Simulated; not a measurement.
In, 49 electrons, occupied as [Kr] 4d10 5s2 5p1. All-electron calculation, scalar-relativistic Kohn-Sham, r2SCAN, spin-polarised, spherical densities, finite nucleus; open shells are filled with parallel spins first (spin-orbit coupling, left out, can overturn this in heavy ions); meta-GGA in the generalised Kohn-Sham scheme; Fermi nuclear charge, rms radius 4.6156 fm. Program: a radial shooting solver on a logarithmic mesh with Libxc functionals.

Local quantities along the radius. ELF = 1/(1 + alpha^2) is the electron localisation function; alpha = (tau - tau_W)/tau_unif compares the Pauli kinetic energy density with that of the uniform gas (summed over spins); 4 pi r^2 rho is in e/bohr; -r V(r) is the screened charge that the Kohn-Sham potential of spin up presents (atomic units). tau is taken from the large components.

r (bohr)	ELF	alpha	4 pi r^2 rho	-r V(r)
0.002154	0.999	0.02408	5.440	48.53
0.002508	0.999	0.02493	6.980	48.44
0.002919	0.999	0.02610	8.904	48.34
0.003372	0.999	0.02755	11.15	48.23
0.003925	0.999	0.02954	14.02	48.10
0.004569	0.999	0.03216	17.48	47.94
0.005277	0.999	0.03540	21.34	47.77
0.006143	0.998	0.03989	26.04	47.56
0.007095	0.998	0.04556	31.05	47.34
0.00826	0.997	0.05366	36.81	47.06
0.009615	0.996	0.06495	42.85	46.75
0.0111	0.994	0.08006	48.53	46.41
0.01293	0.989	0.1032	54.08	46.00
0.01505	0.981	0.1382	58.68	45.53
0.01738	0.965	0.1891	61.68	45.04
0.02023	0.930	0.2736	63.07	44.46
0.02356	0.857	0.4090	62.49	43.79
0.0272	0.730	0.6077	60.43	43.05
0.03167	0.549	0.9056	57.47	42.12
0.03687	0.392	1.246	54.99	41.14
0.04258	0.319	1.461	54.45	40.19
0.04957	0.334	1.413	56.89	39.09
0.05771	0.436	1.137	62.59	37.85
0.06664	0.578	0.8547	69.87	36.65
0.07758	0.701	0.6527	76.99	35.21
0.09032	0.757	0.5672	80.45	33.63
0.1043	0.740	0.5935	78.42	32.03
0.1214	0.631	0.7640	71.14	30.22
0.1402	0.456	1.092	62.36	28.35
0.1633	0.321	1.454	55.80	26.41
0.1901	0.338	1.398	55.40	24.33
0.2195	0.489	1.022	60.02	22.58
0.2555	0.670	0.7010	65.12	20.61
0.2975	0.762	0.5596	64.25	18.57
0.3436	0.758	0.5657	55.46	16.68
0.4	0.624	0.7758	40.82	14.75
0.4656	0.330	1.424	27.22	12.71
0.5377	0.180	2.132	20.15	11.17
0.626	0.294	1.549	19.24	9.540
0.7288	0.605	0.8078	21.33	8.244
0.8417	0.748	0.5797	21.96	6.893
0.9798	0.755	0.5702	19.51	5.540
1.141	0.677	0.6903	14.90	4.431
1.317	0.542	0.9184	10.32	3.506
1.534	0.381	1.276	6.538	2.707
1.785	0.274	1.627	4.103	2.158
2.062	0.256	1.704	2.749	1.802
2.4	0.324	1.444	1.900	1.556
2.772	0.447	1.112	1.364	1.317
3.227	0.559	0.8888	0.9321	1.124
3.757	0.582	0.8468	0.5946	0.9804
4.339	0.510	0.9798	0.3566	0.8269
5.051	0.354	1.352	0.1870	0.5273
5.88	0.183	2.112	0.08700	0.4084
6.791	0.079	3.405	0.03752	0.2646
7.906	0.027	5.949	0.01347	0.2380
9.204	0.008	11.43	0.004087	0.1807
10.63	0.002	24.11	0.001096	0.1207
12.37	0.000	62.58	0.0002172	0.06743

On this mesh the ELF has minima near r = 0.043, 0.16, 0.54, 2.1 bohr, which separate the shells, and maxima near 0.0012 (1.00), 0.090 (0.76), 0.30 (0.76), 0.98 (0.75), 3.8 (0.58).

Run time: the calculation behind this took 0.21 s of wall time on one thread (processor not recorded).
